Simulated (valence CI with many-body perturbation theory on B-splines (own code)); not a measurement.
Bh LXXIV: electric-dipole lines

Computed by configuration interaction combined with many-body perturbation theory (CI+MBPT): six valence electrons over a frozen Dirac-Fock core [Ar] 3d10, radial functions for each j: 9 s, 9 p, 8 d, 6 f, 3 g, 1 h, with the one-electron correlation potential Σ1, the two-electron term Σ2, the three-electron term Σ3, Breit, model QED; selected CI, second order for the rest, scaled by the run's own slope (own B-spline code, finite nucleus).

No measured spectrum was set against this ion. As an estimate, large intervals hold to a few tenths of a per cent, small ones and those within an open d or f shell to about a per cent. Among the levels kept, up to 720 cm⁻¹ of a level comes from second order outside the variational space, and about a tenth of that is noise between levels of different J, which matters for small intervals.

Lines 51 to 100 of 176 in falling wavelength, among levels below 1035.2 eV, chosen from the strongest by gf and those to the six lowest levels. Wavelengths and rates use the calculated energies. Electric multipoles are in the length gauge with retardation, E1 and E2 with the static RPA response of the core. Weak lines are less certain than strong ones. Lines between different terms over intervals too small for the method are left out, as are lines whose strength nearly cancels. The highest levels of a list are the least certain.

Levels are named by their leading jj configuration (3d3/2^4 stands for four electrons in 3d with j = 3/2), which in mixed levels can hold well under half, so a name can repeat and another be missing. Letters in brackets count levels of one name in rising energy.

| λ vac (Å) | Upper | Lower | A (s⁻¹) | S (a.u.) |
| --- | --- | --- | --- | --- |
| 43.42 | (4s^2 4p1/2^2 4p3/2 4d3/2) J=3 | (4s^2 4p1/2^2 4p3/2^2) J=2 | 1.52e+10 | 4.29e-03 |
| 43.42 | (4s^2 4p1/2 4p3/2^2 4d3/2) J=2 [c] | (4s^2 4p1/2^2 4p3/2 4f5/2) J=1 | 2.25e+09 | 4.55e-04 |
| 43.34 | (4s^2 4p1/2^2 4d3/2 4f5/2) J=3 | (4s^2 4p1/2^2 4p3/2 4f5/2) J=2 | 2.79e+10 | 7.86e-03 |
| 43.26 | (4s^2 4p1/2 4p3/2^2 4d3/2) J=3 [b] | (4s^2 4p1/2^2 4p3/2 4f5/2) J=3 | 1.27e+10 | 3.55e-03 |
| 43.09 | (4s^2 4p1/2^2 4d3/2 4d5/2) J=2 | (4s^2 4p1/2^2 4p3/2 4d5/2) J=2 | 1.79e+09 | 3.54e-04 |
| 43.05 | (4s^2 4p1/2 4p3/2^2 4d3/2) J=4 | (4s^2 4p1/2^2 4d3/2 4d5/2) J=4 | 1.18e+10 | 4.17e-03 |
| 43.01 | (4s^2 4p1/2 4p3/2^2 4d3/2) J=2 [b] | (4s^2 4p1/2 4p3/2^3) J=2 | 1.33e+10 | 2.60e-03 |
| 42.86 | (4s^2 4p1/2^2 4d3/2 4d5/2) J=3 | (4s^2 4p1/2^2 4p3/2 4d5/2) J=4 | 2.84e+10 | 7.71e-03 |
| 42.82 | (4s^2 4p1/2^2 4d3/2 4f5/2) J=2 | (4s^2 4p1/2 4p3/2^3) J=2 | 1.21e+09 | 2.34e-04 |
| 42.60 | (4s^2 4p1/2 4p3/2^2 4d3/2) J=4 | (4s^2 4p1/2^2 4d3/2 4d5/2) J=3 | 1.75e+09 | 6.01e-04 |
| 42.47 | (4s^2 4p1/2^2 4p3/2 4f5/2) J=3 | (4s^2 4p1/2^2 4p3/2 4d5/2) J=3 | 2.12e+10 | 5.60e-03 |
| 42.42 | (4s^2 4p1/2^2 4d3/2 4d5/2) J=4 | (4s^2 4p1/2^2 4p3/2 4d5/2) J=4 | 7.58e+10 | 2.57e-02 |
| 42.36 | (4s^2 4p1/2^2 4d3/2 4f5/2) J=2 | (4s^2 4p1/2^2 4d3/2 4d5/2) J=1 | 4.58e+09 | 8.58e-04 |
| 42.31 | (4s^2 4p1/2^2 4p3/2 4f5/2) J=2 | (4s^2 4p1/2^2 4p3/2 4d5/2) J=1 | 6.01e+09 | 1.12e-03 |
| 42.31 | (4s^2 4p1/2^2 4d3/2 4d5/2) J=1 | (4s^2 4p1/2^2 4p3/2 4d5/2) J=2 | 5.42e+10 | 6.08e-03 |
| 42.29 | (4s^2 4p1/2 4p3/2^2 4d3/2) J=2 [b] | (4s^2 4p1/2 4p3/2^3) J=1 | 5.40e+09 | 1.01e-03 |
| 42.27 | (4s^2 4p1/2^2 4d3/2^2) J=0 | (4s^2 4p1/2^2 4p3/2 4d3/2) J=1 | 1.66e+11 | 6.19e-03 |
| 42.23 | (4s^2 4p1/2^2 4p3/2 4f5/2) J=1 | (4s^2 4p1/2^2 4p3/2 4d5/2) J=1 | 1.31e+10 | 1.46e-03 |
| 42.17 | (4s^2 4p1/2^2 4d3/2 4f5/2) J=3 | (4s^2 4p1/2^2 4p3/2 4f5/2) J=3 | 1.55e+10 | 4.00e-03 |
| 42.16 | (4s^2 4p1/2 4p3/2^2 4d3/2) J=2 [c] | (4s^2 4p1/2^2 4p3/2 4f5/2) J=3 | 1.76e+09 | 3.26e-04 |
| 42.11 | (4s^2 4p1/2^2 4d3/2 4f5/2) J=2 | (4s^2 4p1/2 4p3/2^3) J=1 | 2.02e+09 | 3.71e-04 |
| 42.05 | (4s^2 4p1/2^2 4d3/2 4f5/2) J=1 | (4s^2 4p1/2^2 4p3/2 4f5/2) J=1 | 2.27e+10 | 2.50e-03 |
| 41.97 | (4s^2 4p1/2^2 4d3/2 4f5/2) J=1 | (4s^2 4p1/2^2 4p3/2 4f5/2) J=2 | 5.18e+10 | 5.67e-03 |
| 41.78 | (4s^2 4p1/2 4p3/2^2 4d3/2) J=2 [b] | (4s^2 4p1/2^2 4d3/2 4d5/2) J=2 | 1.15e+09 | 2.06e-04 |
| 41.60 | (4s^2 4p1/2^2 4d3/2 4f5/2) J=2 | (4s^2 4p1/2^2 4d3/2 4d5/2) J=2 | 1.10e+10 | 1.95e-03 |
| 41.50 | (4s^2 4p1/2 4p3/2^2 4d3/2) J=3 [b] | (4s^2 4p1/2 4p3/2^3) J=2 | 1.01e+10 | 2.49e-03 |
| 41.49 | (4s^2 4p1/2^2 4d3/2 4f5/2) J=4 | (4s^2 4p1/2^2 4d3/2 4d5/2) J=4 | 5.20e+10 | 1.65e-02 |
| 41.34 | (4s^2 4p1/2^2 4p3/2 4f5/2) J=2 | (4s^2 4p1/2^2 4p3/2 4d5/2) J=3 | 1.45e+10 | 2.53e-03 |
| 41.07 | (4s^2 4p1/2^2 4d3/2 4f5/2) J=4 | (4s^2 4p1/2^2 4d3/2 4d5/2) J=3 | 5.19e+09 | 1.60e-03 |
| 40.67 | (4s^2 4p1/2^2 4d3/2 4f5/2) J=2 | (4s^2 4p1/2^2 4d3/2 4d5/2) J=3 | 1.83e+10 | 3.04e-03 |
| 40.58 | (4s^2 4p1/2 4p3/2^2 4d3/2) J=1 [b] | (4s^2 4p1/2 4p3/2^3) J=2 | 2.56e+10 | 2.53e-03 |
| 40.49 | (4s^2 4p1/2 4p3/2^2 4d3/2) J=2 [c] | (4s^2 4p1/2 4p3/2^3) J=2 | 1.23e+09 | 2.01e-04 |
| 40.21 | (4s^2 4p1/2^2 4p3/2 4f5/2) J=3 | (4s^2 4p1/2^2 4p3/2 4d5/2) J=2 | 6.21e+08 | 1.40e-04 |
| 40.16 | (4s^2 4p1/2 4p3/2^2 4d3/2) J=1 [b] | (4s^2 4p1/2^2 4d3/2 4d5/2) J=1 | 5.54e+09 | 5.31e-04 |
| 39.94 | (4s^2 4p1/2 4p3/2^2 4d3/2) J=1 [b] | (4s^2 4p1/2 4p3/2^3) J=1 | 1.19e+10 | 1.13e-03 |
| 39.85 | (4s^2 4p1/2 4p3/2^2 4d3/2) J=2 [c] | (4s^2 4p1/2 4p3/2^3) J=1 | 5.87e+09 | 9.17e-04 |
| 39.48 | (4s^2 4p1/2 4p3/2^2 4d3/2) J=3 [b] | (4s^2 4p1/2^2 4d3/2 4d5/2) J=3 | 1.62e+09 | 3.45e-04 |
| 39.41 | (4s^2 4p1/2^2 4d3/2 4f5/2) J=3 | (4s^2 4p1/2^2 4d3/2 4d5/2) J=2 | 1.73e+09 | 3.67e-04 |
| 39.20 | (4s^2 4p1/2^2 4p3/2 4f5/2) J=2 | (4s^2 4p1/2^2 4p3/2 4d5/2) J=2 | 1.24e+10 | 1.84e-03 |
| 39.13 | (4s^2 4p1/2^2 4p3/2 4f5/2) J=1 | (4s^2 4p1/2^2 4p3/2 4d5/2) J=2 | 9.23e+09 | 8.18e-04 |
| 38.91 | (4s^2 4p1/2^2 4d3/2 4f5/2) J=1 | (4s^2 4p1/2^2 4d3/2 4d5/2) J=1 | 1.97e+10 | 1.72e-03 |
| 38.69 | (4s^2 4p1/2^2 4d3/2 4f5/2) J=1 | (4s^2 4p1/2 4p3/2^3) J=1 | 1.69e+09 | 1.45e-04 |
| 38.57 | (4s^2 4p1/2^2 4d3/2 4f5/2) J=3 | (4s^2 4p1/2^2 4d3/2 4d5/2) J=3 | 3.08e+09 | 6.11e-04 |
| 38.56 | (4s^2 4p1/2 4p3/2^2 4d3/2) J=2 [c] | (4s^2 4p1/2^2 4d3/2 4d5/2) J=3 | 1.95e+09 | 2.75e-04 |
| 38.27 | (4s^2 4p1/2^2 4d3/2 4f5/2) J=1 | (4s^2 4p1/2^2 4d3/2 4d5/2) J=2 | 1.60e+09 | 1.33e-04 |
| 37.37 | (4s^2 4p1/2^2 4p3/2 4f5/2) J=4 | (4s^2 4p1/2^2 4p3/2 4d5/2) J=4 | 3.07e+09 | 7.12e-04 |
| 36.54 | (4s^2 4p1/2^2 4p3/2 4f7/2) J=3 | (4s^2 4p1/2^2 4p3/2 4d5/2) J=3 | 1.03e+11 | 1.74e-02 |
| 36.35 | (4s^2 4p1/2^2 4p3/2 4f7/2) J=4 | (4s^2 4p1/2^2 4p3/2 4d5/2) J=3 | 2.94e+11 | 6.27e-02 |
| 35.89 | (4s^2 4p1/2^2 4p3/2 4f7/2) J=2 | (4s^2 4p1/2^2 4p3/2 4d5/2) J=1 | 3.96e+11 | 4.52e-02 |
| 34.86 | (4s^2 4p1/2^2 4p3/2 4f7/2) J=3 | (4s^2 4p1/2^2 4p3/2 4d5/2) J=2 | 5.73e+11 | 8.38e-02 |

The calculation behind this took 13 min on one thread of Intel Xeon at 2.3 GHz. The host was shared with other jobs, which can slow a run.
